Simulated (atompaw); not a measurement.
## Plane-wave convergence, PAW (atompaw) potential for radium

radium, PAW, made with atompaw 4.2.0.5 (PBE, scalar-relativistic). Core [Xe] 4f14 5d10, reference 6s2 6p6 6d0 7s2 7p0. Waves: 6s (bound); 7s (bound); 6p (bound); 7p (bound, empty); 6d (bound, empty); 6d channel at 0.8 Ry. Local part: ultrasoft scheme with l = 3 at -0.5 Ry, radius 2.15 bohr. Core correction: smooth core density matched at 2.20 bohr. Augmentation charge: sinc compensation charge, radius 2.55 bohr; PAW radius 3.00 bohr; waves and projectors: bloechl.

The pseudo-atom Hamiltonian at the reference potential is diagonalised in spherical Bessel functions j_l(qr) that vanish at 20 bohr, with q² up to the cutoff. All-electron valence levels (Ry): 6s -2.5699, 7s -0.2412, 6p -1.2186, 7p -0.0741, 6d -0.0964.

**Question.** How do the lowest levels (Ry) of each channel move with the cutoff, and are there ghosts?

**Answer.**

```json
{"cutoff (Ry)": "8", "s #1": "-2.3112", "s #2": "-0.2464", "s #3": "0.0014", "s #4": "0.1259", "p #1": "-0.8776", "p #2": "-0.0612", "d #1": "-0.0924", "f #1": "0.0830", "f #2": "0.1850", "Σ f·Δε (mRy)": "2573.8"}
{"cutoff (Ry)": "12", "s #1": "-2.4948", "s #2": "-0.2468", "s #3": "0.0014", "s #4": "0.1259", "p #1": "-1.0856", "p #2": "-0.0697", "d #1": "-0.0950", "f #1": "0.0828", "f #2": "0.1834", "Σ f·Δε (mRy)": "959.5"}
{"cutoff (Ry)": "21", "s #1": "-2.5537", "s #2": "-1.1795", "s #3": "-0.2404", "s #4": "0.0019", "p #1": "-1.1975", "p #2": "-0.0733", "d #1": "-0.0963", "f #1": "0.0825", "f #2": "0.1799", "Σ f·Δε (mRy)": "160.1"}
{"cutoff (Ry)": "30", "s #1": "-2.5656", "s #2": "-1.8162", "s #3": "-0.2411", "s #4": "0.0019", "p #1": "-1.2154", "p #2": "-0.0739", "d #1": "-0.0964", "f #1": "0.0824", "f #2": "0.1783", "Σ f·Δε (mRy)": "27.7"}
{"cutoff (Ry)": "45", "s #1": "-2.5698", "s #2": "-2.0051", "s #3": "-0.2412", "s #4": "0.0019", "p #1": "-1.2185", "p #2": "-0.0740", "d #1": "-0.0964", "f #1": "0.0824", "f #2": "0.1780", "Σ f·Δε (mRy)": "0.8"}
{"cutoff (Ry)": "55", "s #1": "-2.5699", "s #2": "-2.0142", "s #3": "-0.2412", "s #4": "0.0019", "p #1": "-1.2186", "p #2": "-0.0740", "d #1": "-0.0964", "f #1": "0.0824", "f #2": "0.1780", "Σ f·Δε (mRy)": "0.1"}
{"cutoff (Ry)": "400", "s #1": "-2.5699", "s #2": "-2.0154", "s #3": "-0.2412", "s #4": "0.0019", "p #1": "-1.2186", "p #2": "-0.0740", "d #1": "-0.0964", "f #1": "0.0824", "f #2": "0.1780", "Σ f·Δε (mRy)": "0.0"}
```

Result: ghost state, extra bound levels that the all-electron valence spectrum of the same l lacks: s at -27.4 eV (a true bound ghost makes a file unfit for plane-wave use); 10 mRy is reached at 35 Ry and 1 mRy at 45 Ry.

The atompaw run behind this took 9.2 s of wall time on one thread (processor not recorded).
